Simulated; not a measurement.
Reaction (hydrogenolysis of the Si–C bond): `C[SiH](O)[SeH]` + H₂ → `O[SiH2][SeH]` + CH₄

Isolated molecules relaxed with PBE0-D4/def2-TZVP; ΔE leaves out vibrations. CCSD(T)/CBS is the MP2 limit (def2-TZVPP, def2-QZVPP) plus CCSD(T) − MP2 in def2-TZVPP, frozen cores. This one scheme is used for every species. DFT in def2-TZVPP. B3LYP here is the variant with VWN-RPA as its local correlation; programs differ in this. For Se outer-core shells are correlated without core-valence functions, which leaves a few kJ/mol of doubt a bond. Scalar relativity is left out up to krypton. One conformer a species, not always the lowest.

`C[SiH](O)[SeH]`:

```xyz
10

C     0.449   -0.214    1.300
Si   -0.569    0.190   -0.194
O    -0.898   -1.247   -0.924
Se    0.467    1.647   -1.618
H     0.669    0.689    1.871
H    -0.092   -0.914    1.943
H     1.392   -0.680    1.008
H    -1.812    0.930    0.153
H    -1.272   -1.206   -1.806
H     1.667    0.806   -1.733
```

H₂:

```xyz
2

H     0.318    0.114    0.157
H    -0.318   -0.114   -0.157
```

`O[SiH2][SeH]`:

Cartesian coordinates in Å:
```
O 0.537 1.452 0.514
Si 0.560 -0.070 -0.099
Se -1.099 -1.404 0.723
H -0.307 1.905 0.551
H 0.415 -0.074 -1.575
H 1.852 -0.645 0.328
H -1.958 -1.164 -0.443
```

CH₄:

Cartesian coordinates in Å:
```
C 0.000 0.000 0.000
H 0.898 -0.034 -0.616
H -0.766 0.587 -0.506
H 0.235 0.460 0.960
H -0.367 -1.013 0.163
```

Q: Is it downhill or uphill in electronic energy at CCSD(T)/CBS, and by how much? (An estimate is asked.)

A: Computed: Downhill: ΔE = -11.9 kJ/mol.

Q: What do these levels give: revPBE-D4, B3LYP, CCSD(T)/def2-SVP, SCS-MP2/def2-TZVPP, CCSD/def2-TZVPP, SCS-MP2/def2-QZVPP? (Best estimate.)

A: The calculation gave: revPBE-D4 -6.0, B3LYP -24.8, CCSD(T)/def2-SVP -25.0, SCS-MP2/def2-TZVPP -15.3, CCSD/def2-TZVPP -18.0, SCS-MP2/def2-QZVPP -14.1 kJ/mol.

Largest T1 diagnostic among the species: 0.010.

In def2-TZVPP, CCSD(T) changes the Hartree–Fock value by +22.0 kJ/mol (the triples alone add +4.1 kJ/mol) and MP2 changes it by +27.4 kJ/mol. At CCSD(T), def2-SVP lies −13.2 kJ/mol from the extrapolated value and def2-TZVPP −2.1 kJ/mol. Leaving LDA and LC-ωPBE aside and taking each functional with its dispersion term where it has one, the values, not all of them listed here, spread over 13.2 kJ/mol, from B2PLYP to revPBE-D4. LDA lies +7.9 kJ/mol from PBE without D4.

Wall-clock times of runs on species here (2 to 10 atoms): revPBE-D4/def2-TZVPP single point (4 runs), 0.1 to 2 s each on 2 to 4 threads; PBE0-D4/def2-TZVPP single point (4 runs), 0.05 to 2.8 s each on 2 to 4 threads; LC-wPBE/def2-TZVPP single point (2 runs), 1.5 to 2.5 s each on 2 to 4 threads; CCSD(T)/def2-QZVPP single point (2 runs), 0.15 to 4.8 s each on 2 threads; MP2/def2-QZVPP single point (2 runs), 12 to 17 s each on 2 to 4 threads; PBE0-D4/def2-TZVP vibrational analysis (4 runs), 0.15 to 97 s each on 2 to 4 threads. They ran on Arm Neoverse V1 or Intel Xeon 6975P-C (where recorded). Some hosts were shared, and the program was a development build.
